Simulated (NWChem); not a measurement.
C3H5FO2; SMILES CC1(F)OCO1

```xyz
11

C     -1.0358     1.3912     0.0000
C      0.0449     0.3526     0.0000
F      1.2516     0.9723     0.0000
O     -0.0164    -0.6039     1.0174
C     -0.0262    -1.5833     0.0000
O     -0.0164    -0.6039    -1.0174
H     -2.0205     0.9079     0.0000
H     -0.9354     2.0209     0.8944
H     -0.9354     2.0209    -0.8944
H     -0.9463    -2.1948     0.0000
H      0.8725    -2.2276     0.0000
```
Atoms are numbered in this order, from 1.

All runs: NWChem. Structure relaxed at the PBE0/def2-SVP level. GIAO values for the isolated, static molecule; σ is the absolute isotropic shielding, δ = σ(reference) − σ with the isolated reference molecule computed at the same levels (13C: tetramethylsilane, 19F: trichlorofluoromethane, 1H: tetramethylsilane, 17O: water).

Question: What does the run give for PBE/pcSseg-1? Quantities: δ C1 (ppm); δ C2 (ppm); δ F3 (ppm); δ O4 (ppm); δ C5 (ppm); δ H7 (rotor mean) (ppm); δ H10 (ppm).

Answer: 
```yaml
"δ C1 (ppm)": 24.5
"δ C2 (ppm)": 137.6
"δ F3 (ppm)": -67.9
"δ O4 (ppm)": 131.2
"δ C5 (ppm)": 102.9
"δ H7 (rotor mean) (ppm)": 1.56
"δ H10 (ppm)": 5.91
```
